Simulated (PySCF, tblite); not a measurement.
Isomers of C3H9ClOSi3, one GFN2-xTB conformer each. Single-point energies are computed at PBE0/pcSseg-1 (PySCF, gas phase, no added dispersion term), electronic only.

Question: Rank them by PBE0/pcSseg-1 energy, lowest first (kcal/mol).
A. `C=C1[SiH2]O[SiH2][Si@]1(C)Cl`
B. `[CH2:1]=[C:2]1[SiH2:3][O:4][Si@@:5]1([CH3:6])[SiH2:7][Cl:8]` with O4–Si5–Si7–Cl8 -164°
C. `C=C1[SiH2]O[Si@](C)(Cl)[SiH2]1`

Answer: C (0.0), A (5.3), B (20.6).

As drawn, the highest has a four-membered ring, which the lowest lacks. GFN2-xTB itself gives, in the same order: 2.5, 0.0, 19.8. GFN2-xTB puts C=C1[SiH2]O[SiH2][Si@]1(C)Cl lowest instead; measured from each level's own lowest isomer, the values differ by up to 5.3 kcal/mol (C=C1[SiH2]O[SiH2][Si@]1(C)Cl: 0.0 against 5.3).

Question: Which frontier levels, dipoles and rotational constants go with these structures?

Answer: 
| SMILES | HOMO (eV, PBE0/pcSseg-1) | LUMO (eV) | dipole (D) | A, B, C (MHz) |
| --- | --- | --- | --- | --- |
| C=C1[SiH2]O[Si@](C)(Cl)[SiH2]1 | -7.79 | -1.31 | 2.60 | 1616, 706.3, 643.1 |
| C=C1[SiH2]O[SiH2][Si@]1(C)Cl | -7.59 | -1.42 | 1.81 | 1324, 837.5, 672.6 |
| C=C1[SiH2]O[Si@@]1(C)[SiH2]Cl | -7.56 | -1.14 | 2.15 | 1740, 572.5, 556.8 |

Question: What happens when harmonic zero-point energies from GFN2-xTB frequencies are added?

Answer: 
```csv
SMILES,ZPE (kcal/mol),electronic (kcal/mol),with ZPE (kcal/mol)
C=C1[SiH2]O[Si@](C)(Cl)[SiH2]1,67.6,0.0,0.0
C=C1[SiH2]O[SiH2][Si@]1(C)Cl,67.8,5.3,5.4
C=C1[SiH2]O[Si@@]1(C)[SiH2]Cl,67.2,20.6,20.2
```

The zero-point energies span 0.6 kcal/mol. The order is unchanged.

Wall times with 17 atoms in the input: PBE0/pcSseg-1 NMR shielding in PySCF (3 runs), 52 to 87 s each. They ran on one thread of Intel Xeon or Intel Xeon at 2.7 GHz. Each time covers all that its run computed. The hosts were shared with other jobs.
